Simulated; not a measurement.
Values are calculated unless marked as measured or tabulated.
Initial-state core-level shifts of neutral protactinium when its valence configuration changes from [Rn] 5f2 6d1 7s2. Code: a radial shooting solver on a logarithmic mesh with Libxc functionals. Model: scalar-relativistic Kohn-Sham, LDA (Slater exchange, Perdew-Wang correlation), spin-polarised, spherical densities, point nucleus; open shells are filled with parallel spins first (spin-orbit coupling, left out, can overturn this in heavy ions). Shifts are changes of the shell-averaged eigenvalues in eV (positive: less bound).

valence,2s,3d,4f,5p
5f2.5 6d1 7s1.5,+2.277,+2.391,+2.388,+2.326
5f1 6d2 7s2,-4.341,-4.653,-4.634,-4.412
5f2.5 7s1.5 7p1,+0.169,+0.312,+0.314,+0.235
5f3 6d1 7s1,+3.959,+4.158,+4.157,+4.062
5f2.5 7s0.5 7p2,-0.990,-0.842,-0.842,-0.920
5f1 6d1 7s2 7p1,-7.004,-7.305,-7.270,-7.037
5f2 6d1 7s1 7p1,-1.221,-1.222,-1.223,-1.220
5f2.5 6d0.5 7s2,+1.903,+2.031,+2.030,+1.957
5f1.5 6d1 7s2 7p0.5,-3.365,-3.505,-3.492,-3.394

Time and hardware: 10 timed runs behind this needed 0.27 to 0.44 s of wall time each (median 0.28 s), on one thread (processor not recorded).
